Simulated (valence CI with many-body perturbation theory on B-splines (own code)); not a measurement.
## Hs⁵⁸⁺: one-electron terms

Computed by configuration interaction combined with many-body perturbation theory (CI+MBPT): four valence electrons over a frozen Dirac-Fock core [Kr] 4d10, a basis of 8 s, 8 p, 9 d, 9 f, 6 g, 3 h, 2 i functions for each j, with the one-electron correlation potential Σ1 (screened to all orders), the two-electron term Σ2, the three-electron term Σ3, Breit, model QED; selected single and double excitations, second order for the rest (own B-spline code, finite nucleus).

No measured spectrum was set against this ion. As an estimate, large intervals hold to a few tenths of a per cent, small ones and those within an open d or f shell to about a per cent. Core correlation moves these levels by up to 15000 cm⁻¹, and in measured spectra 5 to 20 % of such shifts remained as error; rates that hang on mixing are uncertain with them. Only levels of the ground parity were solved; by the run's estimate the other parity begins above the list, which can be wrong where configurations are misplaced. The start configuration was taken from a lighter ion of the sequence.

These are the spectroscopic orbitals of the CI (the correlating ones are not listed), shaped by the core and the other valence electrons. h is the expectation value of the core's Dirac-Fock operator, without the valence repulsion; Σ1 is computed up to l = 3 at one energy for each symmetry, that of its lowest orbital but kept below the first core excitation, so for empty shells it is not the orbital's own correlation shift; Breit and QED include the response of the core.

| Orbital | h (hartree) | Σ1 (cm⁻¹) | Breit (cm⁻¹) | QED (cm⁻¹) | ⟨r⟩ (bohr) |
| --- | --- | --- | --- | --- | --- |
| 5s1/2 | -114.98 | -23040 | 26739 | 19070 | 0.4169 |
| 6s1/2 | -73.866 | -8063 | 13168 | 9631 | 0.6500 |
| 7s1/2 | -51.56 | -4065 | 7511 | 5640 | 0.9313 |
| 5p1/2 | -111.06 | -23016 | 40197 | 3752 | 0.4184 |
| 6p1/2 | -71.785 | -8405 | 20749 | 1978 | 0.6536 |
| 7p1/2 | -50.315 | -4267 | 11712 | 1164 | 0.9399 |
| 5p3/2 | -100.42 | -15555 | 17336 | 3962 | 0.4660 |
| 6p3/2 | -66.229 | -6582 | 9378 | 2175 | 0.7103 |
| 7p3/2 | -47.031 | -3524 | 6563 | 1308 | 1.007 |
| 5d3/2 | -94.608 | -17178 | 15251 | -676 | 0.4644 |
| 6d3/2 | -63.068 | -7327 | 8495 | -350 | 0.7160 |
| 7d3/2 | -45.122 | -3951 | 5152 | -204 | 1.020 |
| 5d5/2 | -92.633 | -15774 | 10210 | 87.2 | 0.4757 |
| 6d5/2 | -62.004 | -6800 | 5624 | 69.8 | 0.7292 |
| 7d5/2 | -44.48 | -3678 | 3486 | 49.5 | 1.036 |
| 4f5/2 | -142.28 | -33797 | 13977 | -2856 | 0.2352 |
| 5f5/2 | -86.071 | -17667 | 6386 | -979 | 0.4596 |
| 4f7/2 | -140.84 | -31993 | 5637 | -1816 | 0.2392 |
| 5f7/2 | -85.464 | -16846 | 2897 | -576 | 0.4637 |
| 5g7/2 | -79.725 |  | 444 | -437 | 0.4309 |
| 5g9/2 | -79.521 |  | -904 | -270 | 0.4330 |

Among the shells of the start configuration 4f4, Σ1 is largest in size for 4f5/2, where it is 0.11 % of h.

Lowest root of each symmetry, sizes in configuration state functions:

```csv
J,Parity,Roots,Reference,Variational,Second order,Change by selected CI (cm⁻¹),Change by second order (cm⁻¹)
0,even,4,14,9516,19580,-12631,-2
1,even,5,30,22591,10578,-7882,-4
2,even,11,52,24588,26421,-9565,-25
3,even,9,54,23058,38798,-8211,-75
4,even,12,59,23617,42999,-7820,-58
5,even,9,48,23137,41159,-6536,-58
6,even,9,39,23534,34097,-7053,-78
7,even,6,25,23256,24150,-6880,-51
8,even,6,18,24012,12592,-6911,-14
9,even,2,7,17755,8278,-6593,-7
10,even,2,3,13238,4168,-6991,-4
```

Time and hardware: the run behind this needed 4.2 min of wall time on one thread of Arm Neoverse V1. The host was shared with other jobs.
